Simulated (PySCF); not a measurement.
Results of a calculation; reference values are marked as such.
## CH5ClNOSi

The system: CH5ClNOSi, a small molecule (built as: Si site whose three back bonds go to Cl, NH2, OCH3); neutral, doublet. The structure, one conformer, was relaxed in the gas phase by PBE0-D3(BJ)/def2-SVP. No frequency run checks that it is a minimum.

SMILES: CO[Si](N)Cl

```
atom   x (Å)   y (Å)   z (Å)
 Si1   0.816   0.511   0.657
 Cl2   0.327   2.492   0.154
  N3   2.223  -0.033  -0.152
  O4  -0.368  -0.490   0.068
  C5  -1.753  -0.290   0.159
  H6   3.156   0.217   0.152
  H7   2.189  -0.913  -0.656
  H8  -2.033   0.754  -0.067
  H9  -2.250  -0.948  -0.569
 H10  -2.134  -0.542   1.165
```

EPR values by unrestricted B3LYP, IGLO-III on C Cl N O Si, pcH-1 on H.

Predict g and the largest hyperfine couplings. Where does the spin sit?

g = 2.0002, 2.0015, 2.0022. The spin sits on Si1 (78 %, bonded to 1 Cl + 1 N + 1 O) by Mulliken populations.
```tsv
atom	isotope	isotropic (MHz)	dipolar, principal values (MHz)
Si1	29Si	-986.0	-110.4, 54.1, 56.3
Cl2	35Cl	55.6	-24.9, -24.4, 49.3
O4	17O	-26.8	-27.8, 13.5, 14.3
N3	14N	28.5	-5.9, -5.5, 11.5
H6	1H	-8.1	-8.3, -3.9, 12.2
H7	1H	5.6	-8.1, -2.0, 10.1
```

How do the isotropic couplings move with BHandHLYP?

Si1 -986.0 to -1024.9 MHz, Cl2 55.6 to 57.0 MHz, O4 -26.8 to -31.1 MHz, N3 28.5 to 29.0 MHz.

The 2 runs behind this took 99 s in all, one thread each of Arm Neoverse V1 on a shared host, launched as `OMP_NUM_THREADS=1 python cluster_run.py task.json out`.
